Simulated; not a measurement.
Molecule: H2F2, charge 0, multiplicity 1. 
Structure (B3LYP-D3(BJ)/def2-TZVP minimum search):
```
F
H 1 0.9278
H 1 1.8048 2 113.32
F 3 0.9318 1 165.24 2 0.00
```
Charge 0, spin multiplicity 1.

Computed values are from the program. Cores are frozen in the correlated levels unless marked. UHF or UKS for open shells. No spin-orbit coupling. No relativistic terms. CBS(X,Y): correlation extrapolated as X^-3; Hartree-Fock from the larger set. [CCSD(T)-MP2]/basis is that difference in the basis named.

```json
{
 "atomisation energy De": "1207.4 kJ/mol at CCSD(T)/CBS(aug-cc-pVTZ,aug-cc-pVQZ)",
 "vertical ionisation energy (to the doublet)": "15.45 eV at CCSD(T)/CBS(def2-TZVPPD,def2-QZVPPD)",
 "vertical_triplet_singlet_gap": "10.65 eV at RI-MP2/CBS(aug-cc-pVTZ,aug-cc-pVQZ)+[CCSD(T)-MP2]/aug-cc-pVTZ",
 "total_energy": "-200.7917 Eh at CCSD(T)/CBS(aug-cc-pVTZ,aug-cc-pVQZ)",
 "dipole_moment": "3.21 D at CCSD(T)/aug-cc-pVDZ",
 "T1 diagnostic": "0.010 at CCSD/aug-cc-pVQZ"
}
```
